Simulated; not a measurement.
Species: the francium ion Fr3+. Configuration: [Hg] 6p4. Calculated with a radial shooting solver on a logarithmic mesh with Libxc functionals: scalar-relativistic Kohn-Sham, TASK exchange with Perdew-Wang LDA correlation, spin-polarised, spherical densities, finite nucleus; open shells are filled with parallel spins first (spin-orbit coupling, left out, can overturn this in heavy ions); meta-GGA in the generalised Kohn-Sham scheme; Fermi nuclear charge, rms radius 5.6951 fm.

Local quantities along the radius. ELF = 1/(1 + alpha^2) is the electron localisation function; alpha = (tau - tau_W)/tau_unif compares the Pauli kinetic energy density with that of the uniform gas (summed over spins); r v_xc is r times the local exchange-correlation potential of spin up (hartree bohr, multiplicative part alone); 4 pi r^2 rho is in e/bohr. tau is taken from the large components.

r (bohr),ELF,alpha,r v_xc,4 pi r^2 rho
0.0005782,1.000,0.01880,-0.2945,7.609
0.0007774,1.000,0.02014,-0.2727,11.65
0.001045,1.000,0.02213,-0.2705,17.59
0.001405,0.999,0.02512,-0.2823,26.10
0.001889,0.999,0.02972,-0.3043,37.88
0.00254,0.999,0.03705,-0.3328,53.36
0.003415,0.998,0.04939,-0.3635,72.23
0.004592,0.995,0.07170,-0.3918,92.75
0.006173,0.987,0.1157,-0.4262,111.2
0.0083,0.957,0.2117,-0.5288,122.3
0.01116,0.841,0.4354,-0.7212,122.0
0.015,0.548,0.9078,-0.6597,113.3
0.02017,0.340,1.395,-0.6613,109.6
0.02712,0.438,1.132,-0.8338,126.0
0.03646,0.684,0.6804,-0.9827,156.6
0.04902,0.726,0.6139,-1.132,166.9
0.06591,0.478,1.045,-1.130,143.3
0.08861,0.374,1.295,-1.220,134.5
0.1191,0.654,0.7275,-1.472,158.1
0.1602,0.638,0.7539,-1.593,138.2
0.2153,0.297,1.539,-1.391,95.15
0.2895,0.595,0.8256,-1.760,107.9
0.3893,0.693,0.6648,-1.897,95.83
0.5233,0.363,1.323,-1.541,48.75
0.7036,0.488,1.023,-1.647,33.11
0.946,0.648,0.7367,-1.684,24.21
1.272,0.406,1.211,-1.389,11.98
1.71,0.500,0.9993,-1.431,6.320
2.299,0.715,0.6312,-1.377,3.018
3.091,0.491,1.017,-0.9115,0.7218
4.156,0.048,4.457,0.6714,0.06157
5.587,0.001,43.80,-0.1255,0.001522

On this mesh the ELF has minima near r = 0.020, 0.076, 0.22, 0.60, 1.5 bohr, which separate the shells, and maxima near 0.042 (0.74), 0.14 (0.71), 0.33 (0.71), 0.95 (0.65), 2.3 (0.72).

Timing: the run behind this took 0.4 s (wall time) on one thread of Arm Neoverse N1. The host was shared with other jobs.
